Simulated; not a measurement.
Reactions of CH$_{7}$NSSi (`NC[SiH2]S`).

Calculated with an electronic-structure code (gas phase, PBE0-D4/def2-TZVP geometries, no zero-point term in ΔE). CCSD(T)/CBS adds triple-zeta CCSD(T) − MP2 to the extrapolated MP2 energy (def2 sets, frozen cores). This one scheme is used for every species. Triplets are unrestricted, without spin–orbit coupling. For Ga outer-core shells are correlated without core-valence functions, which leaves a few kJ/mol of doubt a bond. Scalar relativity is left out up to krypton. Each species was taken in one conformer, which may not be the lowest.

Order these by ΔE at CCSD(T)/CBS, lowest first. (Estimate.)
A. `NC[SiH2]S` + PH₃ → `NC[SiH2]P` + H₂S
B. `NC[SiH2]S` → `C[SiH](N)S`
C. `NC[SiH2]S` + `CCS` → `CCSCN` + `[SiH3]S`
D. `NC[SiH2]S` + H–F → `NC[SiH2]F` + H₂S
E. `NC[SiH2]S` → `[CH2]` (triplet) + `N[SiH2]S`
F. `NC[SiH2]S` + `[GaH3]` → `S[SiH2][GaH2]` + CH₃NH₂
G. `NC[SiH2]S` + CH₃NH₂ → `CN[SiH2]CN` + H₂S
H. `NC[SiH2]S` + `O[SiH2][SiH3]` → `[SiH3][SiH2]O[SiH2]S` + CH₃NH₂

B (-154.6 kJ/mol), H (-128.8 kJ/mol), D (-73.0 kJ/mol), F (-28.0 kJ/mol), G (+10.9 kJ/mol), C (+23.7 kJ/mol), A (+39.0 kJ/mol), E (+331.1 kJ/mol).

Largest T1 diagnostic: 0.013, for `S[SiH2][GaH2]`.

Wall times of runs on species here (2 to 15 atoms): PBE0-D4/def2-TZVP relaxation (18 runs), 0.6 to 73 s each; PBE0-D4/def2-TZVP vibrational analysis (12 runs), 1.2 s to 2.5 min each. They ran on 2 to 4 threads of various AMD EPYC, Arm Neoverse and Intel Xeon processors (where recorded). Some hosts were shared, so the times are rough. The program was a development build.
